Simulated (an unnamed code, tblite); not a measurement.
Forces on V(C5H4Me)2(SH)2 (C₁₂H₁₆S₂V) at its r2SCAN-D4/def2-SVP geometry. Charge 0, multiplicity 2.

The xTB rows come from tblite. Single mean-field runs in def2-TZVP are fitted with def2-universal-jkfit.

GFN1-xTB (tblite), largest force 0.99 eV/Å:

```xyz
31
positions Å, forces eV/Å
C    -1.977    0.719    0.907    0.369   -0.871   -0.280
C    -2.427    2.085    1.286   -0.171    0.303    0.172
C    -2.027    0.122   -0.390    0.316    0.077    0.171
C    -1.568   -1.208   -0.296    0.229    0.299    0.396
C    -1.216   -1.452    1.068    0.129    0.371   -0.339
C    -1.462   -0.268    1.798    0.195    0.156   -0.330
C     1.406   -0.884   -1.486    0.141    0.149    0.937
C     0.878   -0.926   -2.883   -0.028   -0.091   -0.452
C     2.236    0.144   -0.941   -0.274   -0.125    0.069
C     2.541   -0.174    0.402   -0.507   -0.083   -0.192
C     1.877   -1.385    0.727   -0.304    0.297   -0.379
C     1.216   -1.838   -0.452   -0.016    0.262    0.093
S    -0.027    2.139   -1.073    0.631   -0.020    0.336
S     0.894    1.717    1.950    0.129   -0.596    0.343
V     0.229    0.119    0.241   -0.068    0.388   -0.022
H    -1.706    2.534    1.988   -0.203   -0.108   -0.144
H    -3.410    2.026    1.784    0.323    0.056   -0.154
H    -2.510    2.735    0.406    0.016   -0.177    0.180
H    -2.356    0.623   -1.301   -0.131   -0.210    0.255
H    -1.499   -1.916   -1.121   -0.241    0.076    0.254
H    -0.831   -2.386    1.478   -0.305    0.152   -0.068
H    -1.272   -0.112    2.859   -0.255   -0.151   -0.181
H     0.069   -1.664   -2.990    0.229    0.215    0.088
H     1.677   -1.203   -3.591   -0.197    0.107    0.243
H     0.496    0.066   -3.172    0.109   -0.270    0.052
H     2.576    1.023   -1.482    0.133   -0.279    0.058
H     3.137    0.437    1.074    0.091   -0.255   -0.187
H     1.900   -1.893    1.692    0.165   -0.003   -0.314
H     0.642   -2.760   -0.545    0.346    0.097   -0.011
H     1.161    2.733   -0.824   -0.614   -0.241   -0.160
H     1.355    0.847    2.886   -0.240    0.476   -0.432
```

GFN2-xTB (tblite), largest force 0.81 eV/Å:

```
C 0.444 -0.571 -0.201
C -0.140 0.179 0.132
C 0.334 -0.123 0.192
C 0.213 0.349 0.447
C 0.134 0.462 -0.374
C 0.193 0.039 -0.448
C 0.092 0.091 0.803
C -0.012 -0.073 -0.251
C -0.436 -0.169 0.131
C -0.568 -0.157 -0.088
C -0.270 0.367 -0.480
C 0.007 0.440 0.123
S 0.538 -0.094 0.319
S 0.041 -0.503 0.104
V -0.079 0.105 -0.101
H -0.241 -0.119 -0.190
H 0.329 0.065 -0.148
H 0.012 -0.214 0.222
H -0.074 -0.198 0.291
H -0.253 0.153 0.299
H -0.309 0.199 -0.066
H -0.236 -0.121 -0.200
H 0.271 0.233 0.070
H -0.221 0.113 0.236
H 0.120 -0.290 0.083
H 0.141 -0.289 0.047
H 0.107 -0.247 -0.197
H 0.151 0.045 -0.327
H 0.386 0.162 -0.010
H -0.473 -0.159 -0.064
H -0.203 0.326 -0.355
```

PBE-D4/def2-TZVP (unnamed code), largest force 0.16 eV/Å:

```
C -0.038 -0.007 0.025
C -0.012 0.026 0.011
C -0.009 0.089 -0.089
C -0.032 -0.124 -0.077
C 0.017 -0.148 0.047
C -0.005 0.043 0.105
C -0.028 0.020 -0.042
C 0.015 -0.015 -0.043
C 0.086 0.087 -0.065
C 0.072 0.085 0.057
C 0.052 -0.086 0.127
C -0.072 -0.099 -0.012
S -0.047 -0.057 0.027
S -0.017 -0.007 -0.008
V 0.026 0.040 -0.024
H -0.049 -0.008 -0.032
H 0.039 0.022 -0.015
H -0.001 -0.020 0.050
H 0.048 -0.052 0.098
H -0.006 0.082 0.098
H -0.034 0.116 -0.056
H -0.016 -0.023 -0.140
H 0.041 0.041 0.000
H -0.037 0.007 0.020
H 0.016 -0.065 0.003
H -0.062 -0.092 0.070
H -0.068 -0.084 -0.075
H -0.014 0.069 -0.114
H 0.059 0.112 0.018
H 0.052 0.036 -0.014
H 0.023 0.009 0.049
```

Wall-clock times with 31 atoms in the input: PBE-D4/def2-TZVP single point in the unnamed code, 6 s on one NVIDIA H100 GPU, with 2 threads of AMD EPYC 7R13. Each time covers all that its run computed. The hosts and some GPUs were shared, so the times are rough. The unnamed code was a development build.
